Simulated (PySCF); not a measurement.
From one molecule to another.

First species: C₃H₇Ga.
SMILES: `C=C[CH2][GaH2]`

Second species: 1,1-difluoro-2-chlorocyclopropane, C3H3ClF2.
SMILES: `FC1(F)C[C@H]1Cl`

Levels: PBE0/def2-SVPD for dipole moment, HOMO energy, LUMO energy, HOMO–LUMO gap, static isotropic polarisability and electronic spatial extent ⟨r²⟩ about the centre of nuclear charge; TDDFT PBE0/def2-SVPD for lowest singlet excitation; TDA PBE0/def2-SVPD for lowest triplet excitation (Tamm–Dancoff); ΔSCF PBE0/def2-SVPD for vertical ionisation energy; PBE0-D3(BJ)/def2-SVP for rotational constant A and rotational constant C. Geometries: PBE0-D3(BJ)/def2-SVP. Each species is one conformer at its optimised geometry, gas phase, non-relativistic unless stated. Electronic properties by PySCF.

The conformers computed, where there is a choice (atom-mapped SMILES and torsion angles):
- `[CH2:1]=[CH:2][CH2:3][GaH2:4]`: C1–C2–C3–Ga4 104°

Values for the first species:

* Dipole moment: 0.54 D
* HOMO energy: -6.74 eV
* LUMO energy: -1.56 eV
* HOMO–LUMO gap: 5.18 eV
* Lowest singlet excitation: 3.99 eV
* Lowest triplet excitation (Tamm–Dancoff): 3.72 eV
* Static isotropic polarisability: 70.4 au
* Vertical ionisation energy: 8.69 eV
* Electronic spatial extent ⟨r²⟩ about the centre of nuclear charge: 653 bohr²
* Rotational constant A: 16.096 GHz
* Rotational constant C: 1.870 GHz

(1) Estimate the same properties for the second species, and the change in each.

## Answers

(1) 
| property | first | second | second less first |
| --- | --- | --- | --- |
| dipole moment | 0.54 D | 2.24 D | +1.70 D |
| HOMO energy | -6.74 eV | -8.33 eV | -1.59 eV |
| LUMO energy | -1.56 eV | 0.06 eV | +1.62 eV |
| HOMO–LUMO gap | 5.18 eV | 8.39 eV | +3.21 eV |
| lowest singlet excitation | 3.99 eV | 6.75 eV | +2.76 eV |
| lowest triplet excitation (Tamm–Dancoff) | 3.72 eV | 6.09 eV | +2.37 eV |
| static isotropic polarisability | 70.4 au | 49.7 au | -20.7 au |
| vertical ionisation energy | 8.69 eV | 10.56 eV | +1.87 eV |
| electronic spatial extent ⟨r²⟩ about the centre of nuclear charge | 653 bohr² | 664 bohr² | +11 bohr² |
| rotational constant A | 16.096 GHz | 5.580 GHz | -10.516 GHz |
| rotational constant C | 1.870 GHz | 1.768 GHz | -0.102 GHz |

On the first: In atomic units the dipole is 0.21 e·bohr (1 au = 2.5417 D). No computed singlet falls in the visible range (750 to 380 nm, 1.65 to 3.26 eV); S1 lies 0.73 eV above its blue end. The calculation is non-relativistic and has no spin–orbit coupling, an omission that weighs most on gallium.

On the second: In wavenumbers S1 is 54400 cm⁻¹ (1 eV = 8065.54 cm⁻¹). The principal polarisabilities are 44.3, 46.1 and 58.7 au; their mean is the isotropic value.

Wall time of the runs with 9 to 11 atoms in the input: PBE0-D3(BJ)/def2-SVP geometry optimisation (2 runs), 32 to 58 s each; TDDFT PBE0/def2-SVPD (2 runs), 45 s to 1.8 min each. They ran on one thread (processor not recorded). This isn't a like-for-like benchmark.
